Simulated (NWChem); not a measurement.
# CHClFNOSi; SMILES F[Si@@]1(Cl)N=CO1

```xyz
7

F      1.8563    -0.1414     0.0039
Si     0.2763     0.0315     0.0574
Cl    -0.5744    -1.8119     0.0028
N     -0.3899     1.2569     1.1402
C     -0.7070     1.8293     0.0325
O     -0.3259     1.1362    -1.1172
H     -1.2320     2.7715    -0.1249
```
Atoms are numbered in this order, from 1.

Program: NWChem. The geometry was optimised at B3LYP/6-31G* (spherical d).

**Question.** Among these, which level gives the lowest value of “dipole (D)”?
(A) TPSS/def2-SVP
(B) TPSS/def2-TZVP
(C) TPSS/def2-TZVPP
(D) TPSS/def2-SVPD

**Answer.** A, TPSS/def2-SVP. Values: TPSS/def2-SVP 0.95; TPSS/def2-TZVPP 1.07; TPSS/def2-TZVP 1.07; TPSS/def2-SVPD 1.07
